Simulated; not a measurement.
Results of a calculation; reference values are marked as such.
Species: Sg3+. Configuration: [Rn] 5f14 6d3. Level of theory: Dirac Kohn-Sham, XLYP, spin-unpolarised, spherical densities, finite nucleus; open shells fill j = l - 1/2 first; Fermi nuclear charge, rms radius 5.97 fm (estimated from 0.836 A^(1/3) + 0.57 fm) (a radial shooting solver on a logarithmic mesh with Libxc functionals).

Normalised radial functions P(r) = r R(r) (large component), r in bohr:

r           6p3/2    5f5/2
0.001372   0.0039   0.0000
0.001859   0.0067   0.0000
0.00252    0.0114   0.0000
0.003415   0.0189   0.0000
0.004629   0.0310   0.0000
0.006273   0.0495   0.0001
0.008502   0.0763   0.0003
0.01152    0.1120   0.0008
0.01562    0.1530   0.0021
0.02116    0.1876   0.0057
0.02868    0.1917   0.0151
0.03887    0.1331   0.0377
0.05268   -0.0059   0.0880
0.07083   -0.1785   0.1831
0.09599   -0.2642   0.3422
0.1301    -0.1120   0.5372
0.1763     0.2189   0.6578
0.2389     0.3563   0.5250
0.3238     0.0075   0.0360
0.4389    -0.4724  -0.6452
0.5948    -0.3761  -1.1257
0.8061     0.3260  -1.1440
1.093      0.9176  -0.8226
1.481      0.9333  -0.4432
2.007      0.5622  -0.1782
2.72       0.2076  -0.0504
3.686      0.0432  -0.0089
4.995      0.0043  -0.0008
6.77       0.0001  0.0000

6p3/2: eigenvalue -61.730 eV, 4 radial nodes at r = 0.0521, 0.145, 0.325, 0.710 bohr, <r> = 1.43 bohr, 90 % of the charge inside 2.06 bohr. 5f5/2: eigenvalue -58.195 eV, 1 radial node at r = 0.329 bohr, <r> = 0.852 bohr, 90 % of the charge inside 1.32 bohr.

Run time: the calculation behind this took 0.24 s of wall time on one thread (processor not recorded).
